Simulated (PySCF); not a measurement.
The PySCF input:
```python
from pyscf import gto, scf, mcscf
import numpy

mol = gto.M(
    atom='''
Si    0.59271063    0.95845026   -0.03926627
Si   -0.59085046   -0.95760218   -0.07326970
H     1.72758118    0.44422945    0.81991572
H    -2.21873284   -0.25550288    1.08713087
''',
    basis='def2-svp',
    verbose=4,
)

mf = scf.RHF(mol)
mf.kernel()
mc = mcscf.CASSCF(mf, 6, 6)
mc.fix_spin_(ss=0.0)
mc.kernel()
occ = numpy.linalg.eigvalsh(mc.fcisolver.make_rdm1(mc.ci, mc.ncas, mc.nelecas))[::-1]
ss = mc.fcisolver.spin_square(mc.ci, mc.ncas, mc.nelecas)[0]
print('natural occupations', occ.round(4), ' <S^2>', round(ss, 4))
```

Problem. Estimate the natural occupations of the active orbitals that PySCF with CASSCF(6,6)/def2-SVP returns for this input.

Solution. 1.94, 1.93, 1.89, 0.12, 0.06, 0.06

Problem. Estimate the SCF-reference Mulliken (on the basis functions themselves) charges in atom order that CASSCF(6,6)/def2-SVP returns for this input.

Solution. Si1 0.15, Si2 0.13, H3 -0.12, H4 -0.16

Problem. What is the computed SCF-reference HOMO energy (CASSCF(6,6)/def2-SVP)?

Solution. -8.14 eV

Problem. Estimate the number of basis functions that CASSCF(6,6)/def2-SVP returns for this input.

Solution. 46

Problem. Give the nuclear repulsion energy at the level CASSCF(6,6)/def2-SVP.

Solution. 59.4392 Eh

Problem. What SCF-reference dipole moment does CASSCF(6,6)/def2-SVP give?

Solution. 1.27 D
